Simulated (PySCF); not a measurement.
Symmetry of computed structures. Theory: PBE0/def2-SVPD in PySCF (dipole) on a GFN2-xTB geometry, gas phase. The symmetry is that of the one conformer found, every atom within 0.08 Å of its image; none is proved a minimum here.

Question: `[CH:1]#[C:2][C:3](=[CH2:4])[C:5]([CH3:6])=[O:7]` with C2–C3–C5–C6 0°, H–C6–C5–C3 59° (nearest H): symmetry, top, dipole?

Answer: Cs; asymmetric top; symmetry number 1; 2 operations, which sort the 13 atoms into 12 sets; dipole 2.62 D, in the ab plane, which is the mirror; heavy atoms equivalent by symmetry: none.

Question: Point group, rotor type and polarity of `n1cpccc1C#N`?

Answer: Cs; near-prolate asymmetric top; symmetry number 1; 2 operations, which sort the 11 atoms into 11 sets; dipole 4.41 D, in the ab plane, which is the mirror; A, B, C = 5309, 1180, 965.3 MHz.

Question: What symmetry has 1-chloro-2-fluorobenzene, `Fc1ccccc1Cl`?

Answer: Cs; asymmetric top; symmetry number 1; 2 operations, which sort the 12 atoms into 12 sets; dipole 2.66 D, in the ab plane, which is the mirror; A, B, C = 2920, 1558, 1016 MHz.

Time and hardware: 3 timed runs behind this (TDDFT PBE0/def2-SVPD; inputs of 11 to 13 atoms) needed 16 to 70 s of wall time each, on one thread of Arm Neoverse V2 (where recorded). Some hosts were shared with other jobs.
